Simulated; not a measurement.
Reactions of `OC[S][GeH3]`.

Gas-phase electronic energies from the program, PBE0-D4/def2-TZVP geometries. CCSD(T)/CBS adds triple-zeta CCSD(T) − MP2 to the extrapolated MP2 energy (def2 sets, frozen cores). This one scheme is used for every species. Functionals use def2-TZVPP. def2 core potentials past Kr. For Ge, Te outer-core shells are correlated without core-valence functions, which leaves a few kJ/mol of doubt a bond. Scalar relativity is left out up to krypton. One conformer a species, not always the lowest.

```tsv
reaction	r2SCAN-D4 (kJ/mol)	ωB97X-V (kJ/mol)	PBE-D4 (kJ/mol)	CCSD(T)/CBS(def2) (kJ/mol)
`OC[S][GeH3]` + `BO` → `B[O][GeH3]` + `OCS`	33	24	39	29
`OC[S][GeH3]` + H₂Te → `OC[TeH]` + `[SH][GeH3]`	-8	-4	-9	-10
`OC[S][GeH3]` + `OPO` → `O[P](O)[GeH3]` + `OCS`	44	46	38	47
`OC[S][GeH3]` + `C[SiH2]C=N` → `C[SiH2][GeH3]` + `N=CSCO`	3	15	-1	18
`OC[S][GeH3]` + CH₃SH → `C[S][GeH3]` + `OCS`	8	6	9	6
`OC[S][GeH3]` + `BN` → `B[NH][GeH3]` + `OCS`	59	50	63	51
`OC[S][GeH3]` + `[GeH3][TeH]` → `[GeH3][Te][GeH3]` + `OCS`	-16	-18	-17	-22
`OC[S][GeH3]` + `N[SiH](F)Cl` → `F[SiH](Cl)[NH][GeH3]` + `OCS`	47	38	50	38
`OC[S][GeH3]` + `N[SiH2]S` → `OCN[SiH2]S` + `[SH][GeH3]`	-6	-11	-6	-6
```

Largest T1 diagnostic: 0.014, for `BO`.

Wall-clock times of runs on species here (3 to 12 atoms): PBE-D4/def2-TZVPP single point (22 runs), 0.3 to 4.1 s each; PBE0-D4/def2-TZVP vibrational analysis (19 runs), 1.5 s to 3 min each. They ran on 2 to 4 threads of various AMD EPYC, Arm Neoverse and Intel Xeon processors (where recorded). Some hosts were shared, so the times are rough. The program was a development build.
